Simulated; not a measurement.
Valence configurations of Rf I (all share [Rn]). Calculated with a radial shooting solver on a logarithmic mesh with Libxc functionals: scalar-relativistic Kohn-Sham, PBE, spin-polarised, spherical densities, finite nucleus; open shells are filled with parallel spins first (spin-orbit coupling, left out, can overturn this in heavy ions); Fermi nuclear charge, rms radius 5.95 fm (estimated from 0.836 A^(1/3) + 0.57 fm). Energies are relative to 5f14 6d2 7s2; eigenvalues in eV for spin up.

| valence | E (eV) | moment (Bohr magnetons) | e(5f) | e(6d) | e(7p) | e(7s) |
|---|---|---|---|---|---|---|
| 5f14 6d2 7s2 | 0.000 | 2 | -17.443 | -2.505 | - | -6.192 |
| 5f14 6d1.5 7s2 7p0.5 | 0.676 | 2 | -18.873 | -3.416 | -1.847 | -6.936 |
| 5f14 6d1 7s2 7p1 | 1.574 | 2 | -20.355 | -4.329 | -2.311 | -7.659 |
| 5f14 6d3 7s1 | 2.286 | 4 | -16.488 | -2.375 | - | -6.245 |
| 5f14 7s2 7p2 | 4.051 | 2 | -23.422 | - | -3.203 | -9.034 |
| 5f13.5 6d2 7s2 7p0.5 | 8.806 | 3 | -21.617 | -4.034 | -1.895 | -7.256 |
| 5f13 6d2.5 7s2 7p0.5 | 17.808 | 4 | -24.355 | -4.637 | -1.930 | -7.538 |
| 5f13 6d2 7s2 7p1 | 19.300 | 4 | -25.950 | -5.669 | -2.418 | -8.322 |
| 5f12 6d3.5 7s2 7p0.5 | 38.419 | 6 | -29.844 | -5.811 | -1.977 | -8.020 |
| 5f11 6d3.5 7s2 7p1.5 | 68.167 | 8 | -38.924 | -9.369 | -3.030 | -10.143 |

NIST lists [Rn] 5f14 6d2 7s2 as the ground configuration; this level of theory agrees among the configurations tried. The energies are those of spherical high-spin densities, not of single terms.

Run times: 10 timed runs behind this took 0.25 to 0.27 s of wall time each (median 0.26 s), on one thread (processor not recorded).
